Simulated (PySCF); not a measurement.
The 11-electron isoelectronic series, non-relativistic

All values are computed (PySCF 2.14, energy differences of UHF-based or UKS calculations, no spin-orbit coupling). Each ion has its own even-tempered basis scaled to its charge (16s10p4d4f for the first); frozen: 1s2. Ionisation energies in eV, correlation energies of the ion in mhartree.

| ion | configuration | UHF | LDA | PBE | PBE0 | r2SCAN | MP2 (outer shells) | CCSD (outer shells) | E_corr MP2 | E_corr CCSD(T) | NIST (with spin-orbit, Breit and QED) |
| --- | --- | --- | --- | --- | --- | --- | --- | --- | --- | --- | --- |
| Yb⁵⁹⁺ | [Ne] 3s1 (2S) | 5827.9 | 5831.1 | 5835.3 | 5833.6 | 5826.3 | 5828.6 | 5828.6 | -319.6 | -320.8 | 6236 ± 7 (t) |
| Hf⁶¹⁺ | [Ne] 3s1 (2S) | 6209.7 | 6213.0 | 6217.4 | 6215.6 | 6208.1 | 6210.4 | 6210.4 | -319.7 | -320.9 | 6674 ± 12 (t) |
| W⁶³⁺ | [Ne] 3s1 (2S) | 6603.6 | 6607.0 | 6611.5 | 6609.6 | 6601.9 | 6604.3 | 6604.3 | -319.9 | -321.0 | 7130 ± 7 (s) |
| Os⁶⁵⁺ | [Ne] 3s1 (2S) | 7009.6 | 7013.0 | 7017.7 | 7015.8 | 7007.8 | 7010.2 | 7010.3 | -320.1 | -321.2 | 7610 ± 30 (t) |
| Pt⁶⁷⁺ | [Ne] 3s1 (2S) | 7427.6 | 7431.1 | 7436.0 | 7434.0 | 7425.8 | 7428.3 | 7428.3 | -320.3 | -321.3 | 8100 ± 40 (t) |
| Hg⁶⁹⁺ | [Ne] 3s1 (2S) | 7857.8 | 7861.3 | 7866.4 | 7864.3 | 7855.9 | 7858.5 | 7858.5 | -320.4 | -321.4 | 8620 ± 50 (t) |
| Po⁷³⁺ | [Ne] 3s1 (2S) | 8754.3 | 8757.9 | 8763.3 | 8761.2 | 8752.2 | 8755.0 | 8755.0 | -320.6 | -321.6 | 9710 ± 90 (t) |
| Rn⁷⁵⁺ | [Ne] 3s1 (2S) | 9220.6 | 9224.4 | 9229.9 | 9227.7 | 9218.5 | 9221.3 | 9221.3 | -320.7 | -321.7 | 10290 ± 100 (t) |
| Ra⁷⁷⁺ | [Ne] 3s1 (2S) | 9699.2 | 9703.0 | 9708.7 | 9706.4 | 9697.0 | 9699.9 | 9699.9 | -320.9 | -321.8 | 10890 ± 120 (t) |

(1) Interpolate the row of Pb⁷¹⁺.

Each ion has its own basis, so a series isn't perfectly smooth.

NIST values marked (s) are semi-empirical, (t) theoretical. Open shells are high-spin determinants of the terms that Hund's rules give.

All relativistic terms are absent from the calculated values; where these lie close to NIST, scalar and spin-orbit shifts of opposite sign can cancel.

Results:

(1) configuration [Ne] 3s1 (2S); UHF 8300.0; LDA 8303.6; PBE 8308.8; PBE0 8306.8; r2SCAN 8298.1; MP2 (outer shells) 8300.7; CCSD (outer shells) 8300.7; E_corr MP2 -320.4; E_corr CCSD(T) -321.4; NIST (with spin-orbit, Breit and QED) 9150 ± 60 (t).
